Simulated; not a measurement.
Results of a calculation; reference values are marked as such.
Species: Sg III. Configuration: [Rn] 5f14 6d3 6f1 (not the ground configuration).

Code: a radial shooting solver on a logarithmic mesh with Libxc functionals. Model: Dirac Kohn-Sham, PBE, spin-unpolarised, spherical densities, point nucleus; open shells fill j = l - 1/2 first.

Energy parts (eV):
part                       energy
total                 -1110952.81
kinetic                1519780.03
electron-nucleus      -3014473.17
Hartree                 400874.97
exchange-correlation    -17134.63

Orbitals (lengths in bohr, moments of r in powers of bohr; <r^-3> diverges for s and p1/2; r(90%) holds 90 % of the orbital's charge):
orbital	occ.	eigenvalue (eV)	<1/r>	r(90%)	<r>	<r^-3>	small-component weight
1s1/2	2	-165962.2	165.8	0.0204	0.01081	-	1.81e-01
2s1/2	2	-32857.16	43.44	0.0715	0.04451	-	4.39e-02
2p1/2	2	-31782.78	43.14	0.0610	0.03519	-	4.41e-02
2p3/2	4	-23786.30	26.91	0.0775	0.04757	59880	3.45e-02
3s1/2	2	-8669.624	15.37	0.174	0.1172	-	1.53e-02
3p1/2	2	-8189.930	15.21	0.167	0.1092	-	1.53e-02
3p3/2	4	-6280.048	10.88	0.197	0.1313	15840	1.25e-02
3d3/2	4	-5581.894	10.78	0.175	0.1122	2858	1.24e-02
3d5/2	6	-5235.184	10.07	0.183	0.1184	1994	1.17e-02
4s1/2	2	-2406.498	6.554	0.361	0.2521	-	5.86e-03
4p1/2	2	-2183.526	6.416	0.361	0.2487	-	5.75e-03
4p3/2	4	-1651.680	4.943	0.418	0.2898	4516	4.66e-03
4d3/2	4	-1318.001	4.773	0.417	0.2821	788.1	4.44e-03
4d5/2	6	-1227.740	4.521	0.432	0.2934	531.7	4.20e-03
4f5/2	6	-788.4542	4.297	0.418	0.2738	141.6	3.85e-03
4f7/2	8	-762.5563	4.203	0.426	0.2791	129.7	3.76e-03
5s1/2	2	-599.5800	2.998	0.712	0.5054	-	2.13e-03
5p1/2	2	-504.9181	2.875	0.735	0.5179	-	2.01e-03
5p3/2	4	-359.9923	2.304	0.854	0.6019	1221	1.58e-03
5d3/2	4	-226.0174	2.091	0.936	0.6470	187.6	1.35e-03
5d5/2	6	-205.0507	1.986	0.976	0.6741	123.7	1.26e-03
6s1/2	2	-111.9822	1.274	1.53	1.080	-	5.59e-04
6p1/2	2	-81.5714	1.150	1.69	1.179	-	4.65e-04
6p3/2	4	-56.2020	0.9073	2.05	1.430	198.1	3.15e-04
5f5/2	6	-52.7075	1.542	1.32	0.8517	21.16	8.01e-04
5f7/2	8	-49.0057	1.499	1.36	0.8753	18.85	7.64e-04
6d3/2	3	-24.2050	0.6523	2.92	1.951	16.91	1.61e-04
6d5/2	0	-22.3800	0.6131	3.09	2.064	10.58	1.43e-04
6f5/2	1	-6.3721	0.2216	7.93	5.344	0.1766	1.57e-05
6f7/2	0	-6.3421	0.2196	7.97	5.388	0.1698	1.57e-05

The highest occupied level is 6f5/2 at -6.372 eV. The configuration is held as typed, so some empty levels lie below it. Summed over all electrons, <r^2> = 83.75 bohr^2, which gives a Langevin (diamagnetic) susceptibility term of -66.3 x 10^-6 cm^3/mol.

Cost: the run behind this took 0.24 s on one thread (processor not recorded).
